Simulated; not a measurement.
Results of a calculation; reference values are marked as such.
Question: Ionisation of neutral radium, [Rn] 7s2, to Ra+, [Rn] 7s1, under several functionals. Dirac Kohn-Sham, spin-unpolarised, spherical densities, finite nucleus; a radial shooting solver on a logarithmic mesh with Libxc functionals. The NIST Atomic Spectra Database gives 5.278 eV (measured). Rank these functionals by the error of their Delta-SCF ionisation energy: exchange-only B88; exchange-only PBE; OLYP; exchange-only LDA; Wu-Cohen GGA.

Answer: From best to worst: Wu-Cohen GGA 5.444 eV (+0.166); OLYP 5.083 eV (-0.196); exchange-only PBE 4.886 eV (-0.392); exchange-only B88 4.866 eV (-0.412); exchange-only LDA 4.809 eV (-0.469). Spin polarisation and multiplet splitting are left out, so open shells lie too high by an amount that depends on their filling.

Beside tabulated values, note that spin-unpolarised runs miss the spin-polarisation part of the exchange energy of open shells.

Time and hardware: 10 timed runs behind this took 0.16 to 0.17 s of wall time each (median 0.17 s), on one thread of Arm Neoverse V2. The hosts were shared with other jobs, which can slow a run.
